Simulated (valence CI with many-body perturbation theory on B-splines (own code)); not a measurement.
## Ac VIII: what the settings do

Calculated by valence CI with perturbative core correlation (CI+MBPT): four valence electrons over a frozen Dirac-Fock core [Xe] 4f14 5d10, radial functions for each j: 6 s, 6 p, 5 d, 3 f, 1 g, with the one-electron correlation potential Σ1 (screened to all orders), the two-electron term Σ2, the three-electron term Σ3, Breit, model QED; selected single and double excitations, second order for the rest, scaled by the run's own slope (own B-spline code, finite nucleus).

No measured levels were compared; by estimate levels hold to about 250 cm⁻¹ or 0.2 % of their energy and the worst to 1 %, as in measured heavy ions of charge 2 to 7; those with d or f electrons hold less well.

The reference run has the lowest level (6s^2 6p1/2^2) J=0 and an ionisation energy of 101.001 eV. Its largest variational space holds 10000 state functions.

Levels are named by their leading jj configuration (3d3/2^4 stands for four electrons in 3d with j = 3/2), which in mixed levels can hold well under half, so a name can repeat and another be missing.

Changed runs:
A. selection threshold (hartree) 2e-08 → 2e-07
B. selection threshold (hartree) 2e-08 → 1e-06
C. logarithmic knot step 0.27 → 0.4
D. scale of Σ1 1 → -1 (bad on purpose)

Excitation energies of the reference run in cm⁻¹, and shifts in cm⁻¹:

```tsv
Level	Reference	A	B	C	D
(6s^2 6p1/2 6p3/2) J=1	62635	0	-0.3	-16	-4780
(6s^2 6p1/2 6p3/2) J=2	69279	+0.5	-0.2	-17	-4911
(6s^2 6p3/2^2) J=2	137594	+0.5	+0.3	-33	-9747
(6s^2 6p3/2^2) J=0	154850	-0.2	+0.2	-34	-10056
(5f5/2 6s^2 6p1/2) J=3	187855	-0.4	+0.1	-34	-3449
(5f7/2 6s^2 6p1/2) J=3	196286	+0.1	-0.2	-36	-5043
(6s 6p1/2^2 6p3/2) J=2	196710	+0.3	+0.5	-73	-9172
(5f5/2 6s^2 6p1/2) J=2	197614	+0.2	-0.2	-34	-3672
(5f7/2 6s^2 6p1/2) J=4	198815	-0.3	-0.1	-36	-5167
(6s 6p1/2^2 6p3/2) J=1	218343	-0.8	-1.6	-74	-9901
(6s 6p1/2 6p3/2^2) J=2	252361	+0.2	+0.5	-83	-14252
(6s^2 6p1/2 6d3/2) J=2	255191	-0.2	+0.6	-61	-16493
Ionisation energy (eV)	101.001	+6.8e-05	+0.00018	-0.010	-3.727
```

Cost: 5 timed runs behind this took 71 to 95 s of wall time each (median 91 s), on one thread of Arm Neoverse V1. The hosts were shared with other jobs, which can slow a run.
